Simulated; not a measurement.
Start from `FC1N[SiH2]1` and change one atom or group to get `[SiH3]C1N[SiH2]1`.

PBE0-D4/def2-TZVP geometries, multiplicity 1.

```tsv
property	`FC1N[SiH2]1`
zero-point energy (PBE0-D4/def2-TZVP) / kJ/mol	134.6
size of the dipole moment (ωB97M-V/def2-TZVPP) / D	2.63
LUMO energy (B3LYP/def2-TZVPP) / eV	-0.71
HOMO–LUMO gap (PBE/def2-TZVPP) / eV	4.96
HOMO–LUMO gap (PBE0/def2-TZVPP) / eV	7.09
size of the dipole moment (PBE/def2-TZVPP) / D	2.39
```

Problem. What does the change do to each property? (An estimate is asked.)

Solution. Computed: 
```json
{"property": "zero-point energy (PBE0-D4/def2-TZVP) / kJ/mol", "`[SiH3]C1N[SiH2]1`": "194.2", "shift": "59.6"}
{"property": "size of the dipole moment (ωB97M-V/def2-TZVPP) / D", "`[SiH3]C1N[SiH2]1`": "1.05", "shift": "-1.58"}
{"property": "LUMO energy (B3LYP/def2-TZVPP) / eV", "`[SiH3]C1N[SiH2]1`": "-0.59", "shift": "0.12"}
{"property": "HOMO–LUMO gap (PBE/def2-TZVPP) / eV", "`[SiH3]C1N[SiH2]1`": "4.53", "shift": "-0.43"}
{"property": "HOMO–LUMO gap (PBE0/def2-TZVPP) / eV", "`[SiH3]C1N[SiH2]1`": "6.59", "shift": "-0.50"}
{"property": "size of the dipole moment (PBE/def2-TZVPP) / D", "`[SiH3]C1N[SiH2]1`": "0.81", "shift": "-1.58"}
```

With PBE0 the HOMO rises by 0.59 eV and the LUMO rises by 0.10 eV, so the gap narrows by about 0.49 eV. PBE moves the HOMO by 0.53 eV and ωB97M-V by 0.60 eV. The zero-point energy changes by 59.6 kJ/mol with +9 modes. Dipoles are sizes alone; their direction can turn.

B3LYP here is the variant with VWN-RPA as its local correlation; programs differ in this.

Positive LUMOs are unbound, so they and the gaps depend on the basis.

Wall times of runs on species here (8 to 11 atoms): PBE0-D4/def2-TZVPP single point (2 runs), 3.7 to 4.9 s each; B97M-V/def2-TZVPP single point (2 runs), 9.5 to 10 s each; wB97M-V/def2-TZVPP single point (2 runs), 11 to 14 s each; PBE0-D4/def2-TZVP relaxation (2 runs), 33 to 71 s each; PBE0-D4/def2-TZVP vibrational analysis (2 runs), 98 s to 2.8 min each. They ran on 2 threads of AMD EPYC 7B13 or Arm Neoverse V1. The hosts were shared with other jobs. The program was a development build.
